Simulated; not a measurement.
The numbers below are computed, except where a source is named.
The protactinium ion Pa39+, configuration [Kr] 4d10 4f6. Level of theory: scalar-relativistic Kohn-Sham, r2SCAN, spin-polarised, spherical densities, finite nucleus; open shells are filled with parallel spins first (spin-orbit coupling, left out, can overturn this in heavy ions); meta-GGA in the generalised Kohn-Sham scheme; Fermi nuclear charge, rms radius 5.6995 fm (a radial shooting solver on a logarithmic mesh with Libxc functionals).

Normalised radial functions P(r) = r R(r), r in bohr:

```
   r/bohr * 4p up, o 4p down (the largest magnitude, 2.05, reaches the edge; | marks zero, & curves that meet)
 0.001535                             &
 0.001745                             &
 0.001983                             &
 0.002254                             |&
 0.002562                             |&
 0.002911                             |&
 0.003309                             |&
 0.003761                             |&
 0.004274                             |&
 0.004858                             | &
 0.005521                             | &
 0.006275                             |  &
 0.007132                             |  &
 0.008106                             |   &
 0.009213                             |   &
  0.01047                             |    &
   0.0119                             |     &
  0.01353                             |      &
  0.01537                             |       &
  0.01747                             |        &
  0.01986                             |         &
  0.02257                             |          &
  0.02565                             |          &
  0.02916                             |           &
  0.03314                             |          &
  0.03766                             |          &
   0.0428                             |        &
  0.04865                             |     o*
  0.05529                             |  &
  0.06284                            &|
  0.07142                        &    |
  0.08118                   &         |
  0.09226               &             |
   0.1049             &               |
   0.1192             &               |
   0.1355               &             |
    0.154                    &        |
    0.175                           & |
   0.1989                             |      &
    0.226                             |              &
   0.2569                             |                     &
    0.292                             |                         &
   0.3318                             |                          &
   0.3771                             |                        &
   0.4286                             |                   &
   0.4872                             |              &
   0.5537                             |        &
   0.6293                             |    &
   0.7153                             |  &
   0.8129                             |&
   0.9239                             &
     1.05                             &
    1.193                             &
    1.356                             &
    1.542                             &
    1.752                             &
```

4p up: eigenvalue -2403.4 eV, 2 radial nodes at r = 0.0613, 0.181 bohr, <r> = 0.332 bohr, 90 % of the charge inside 0.476 bohr. 4p down: eigenvalue -2388.0 eV, 2 radial nodes at r = 0.0613, 0.180 bohr, <r> = 0.333 bohr, 90 % of the charge inside 0.477 bohr.

Timing: the calculation behind this took 0.19 s of wall time on one thread (processor not recorded).
